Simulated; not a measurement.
C4H16Si6, a cluster cut from zinc blende SiC (hydrogen-capped). Total charge 0; triplet. Geometry PBE-D4/def2-SVP, that of the neutral singlet.

```xyz
26

Si   -1.7699   -0.2744    1.2926
Si    0.7451    1.5769    1.3561
Si    1.0924   -1.5219    1.1715
Si   -0.7451   -1.5776   -1.3550
Si    1.7690    0.2741   -1.2941
Si   -1.0910    1.5223   -1.1707
C     0.0328   -0.1083    1.8754
C    -1.7703   -0.1619   -0.6059
C     0.6995    1.6561   -0.5435
C     1.0391   -1.3873   -0.7246
H    -2.6140    0.8290    1.8821
H    -2.3453   -1.5961    1.7392
H    -0.0768    2.6966    1.9462
H     2.1626    1.7221    1.8528
H     0.5480   -2.8568    1.6175
H     2.5140   -1.4058    1.6647
H    -1.3099   -2.9123   -0.9345
H    -0.7778   -1.5073   -2.8622
H     3.1985    0.4057   -0.8289
H     1.7549    0.3624   -2.8005
H    -1.9296    2.6415   -0.6036
H    -1.1272    1.6240   -2.6759
H     0.0516   -0.1723    2.9866
H    -2.8198   -0.2576   -0.9647
H     1.1141    2.6377   -0.8661
H     1.6549   -2.2091   -1.1545
```

At PBE-D4/def2-SVP the gap within one spin of the charge 0 triplet nearly closes, so an electron or hole may be smeared out by delocalisation error. At PBE0-D4/def2-SVP a singlet of charge 0 lies 6.89 eV below the triplet at the same geometry.

(1) Estimate the α-spin orbital energies around the gap (eV) with PBE-D4/def2-SVP, PBE0-D4/def2-SVP.

## Answers

(1) 
```
orbital  PBE-D4/def2-SVP  PBE0-D4/def2-SVP
 HOMO−5            -7.48             -8.72
 HOMO−4            -7.44             -8.71
 HOMO−3            -7.29             -8.61
 HOMO−2            -7.20             -8.34
 HOMO−1            -7.18             -8.34
   HOMO            -1.09             -1.43
   LUMO            -0.98             -0.16
 LUMO+1            -0.96             -0.16
 LUMO+2            -0.27              0.50
 LUMO+3             0.47              1.28
 LUMO+4             0.51              1.38
 LUMO+5             0.53              1.38
 β HOMO            -7.06             -8.24
 β LUMO            -7.03             -7.00
```

Wall time of the runs with 26 atoms in the input: PBE-D4/def2-SVP single point, 92 s; PBE0-D4/def2-SVP single point, 1.9 min. They ran on 4 threads of Arm Neoverse V1. Launch command: `dft run in.yaml --threads 4 --pin off --events-out ev --progress --plain --max-ram 6963MiB`. Each time covers all that its run computed. The hosts were shared, so the times are rough. The program was a development build.
